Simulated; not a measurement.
The cluster BC₄. The state is a doublet with charge 0. Geometry r2SCAN-D4/def2-SVP; atoms count from 1.

```xyz
5

B    -0.249    0.922    0.566
C     0.886    1.046   -0.477
C    -1.048   -0.381    0.137
C    -0.148   -1.367    0.147
C     0.559   -0.220   -0.373
```

Another isomer (doublet) lies 1.23 eV lower at PBE0-D4/def2-TZVP; other spin states weren't run for this one.

Q: Estimate the Mulliken populations from the PBE0/def2-TZVP orbitals of the program.

A: 
```tsv
atom	charge (e)	spin (α − β)
B1	0.13	0.72
C2	-0.11	0.14
C3	-0.02	0.11
C4	-0.02	-0.07
C5	0.02	0.09
```
Mulliken values and Mayer orders depend strongly on the basis.

Q: Where does the spin sit?

A: Summed by element: B 0.72, C 0.28, of 1 unpaired in all. Largest on single atoms: B1 0.72, C2 0.14, C3 0.11.

Q: And the Mayer bond orders between bonded heavy atoms (over 0.3)?

A: B1–C2 1.10 (1.55 Å); B1–C3 0.96 (1.59 Å); B1–C5 0.58 (1.69 Å); C2–C5 1.66 (1.31 Å); C3–C4 1.61 (1.33 Å); C3–C5 0.51 (1.69 Å); C4–C5 1.00 (1.44 Å).
